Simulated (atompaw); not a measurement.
# Scattering properties, PAW (atompaw) potential for nitrogen

N, PAW, made with atompaw 4.2.0.5 (LDA (PW92), scalar-relativistic). Core [He], reference 2s2 2p3. Waves: 2s (bound): rc 2.00 bohr; 2s channel at -0.7 Ry: rc 0.75 bohr; 2p (bound): rc 2.00 bohr; 2p channel at 0.05 Ry: rc 2.00 bohr. Local part: troulliermartins scheme with l = 2 at 0 Ry, radius 1.65 bohr. Core correction: smooth core density matched at 1.75 bohr. Augmentation charge: besselshape compensation charge, radius 1.65 bohr; PAW radius 2.00 bohr; waves and projectors: custom rrkj vanderbiltortho.

The phase is arctan(r·u′/u) with u = r·R(r), unwrapped; energies in Ry, scanned from -3 to 5 Ry. A pole is an energy at which the radial function vanishes at the test radius. The pseudo phase is shifted by a multiple of π to meet the all-electron one at the reference energy, and phase errors are pseudo minus all-electron; the curves can meet again beyond the range given. Levels narrower than the energy grid can be missing from the lists of poles.

```json
{"channel": "s", "radius (bohr)": "2.01", "reference energy (Ry)": "-1.35", "poles, all-electron": "-0.64", "poles, pseudo": "-0.64", "unbroken range about the reference energy with phases within 0.05 rad": "below 2.7", "phase error 1 Ry above the reference energy (rad)": "+0.000"}
{"channel": "p", "radius (bohr)": "2.01", "reference energy (Ry)": "-0.53", "poles, all-electron": "0.20", "poles, pseudo": "0.20", "unbroken range about the reference energy with phases within 0.05 rad": "below 3.2", "phase error 1 Ry above the reference energy (rad)": "+0.000"}
```

Note: ghost state, extra bound levels that the all-electron valence spectrum of the same l lacks: s at -18.2 eV. A true bound ghost makes a file unfit for plane-wave use.

Phases in the p channel:

```
E (Ry)  all-electron  pseudo
 -3.00         1.254   1.254
 -2.52         1.212   1.212
 -2.04         1.147   1.147
 -1.56         1.022   1.022
 -1.08         0.667   0.667
 -0.60        -0.662  -0.662
 -0.12        -1.413  -1.413
  0.36        -1.625  -1.625
  0.84        -1.738  -1.738
  1.32        -1.832  -1.831
  1.80        -1.936  -1.934
  2.28        -2.083  -2.077
  2.76        -2.339  -2.322
  3.24        -2.854  -2.801
  3.72        -3.598  -3.518
  4.20        -4.084  -4.026
  4.68        -4.321  -4.280
```

Time and hardware: the atompaw run behind this needed 1.6 s (wall time) on one thread (processor not recorded).
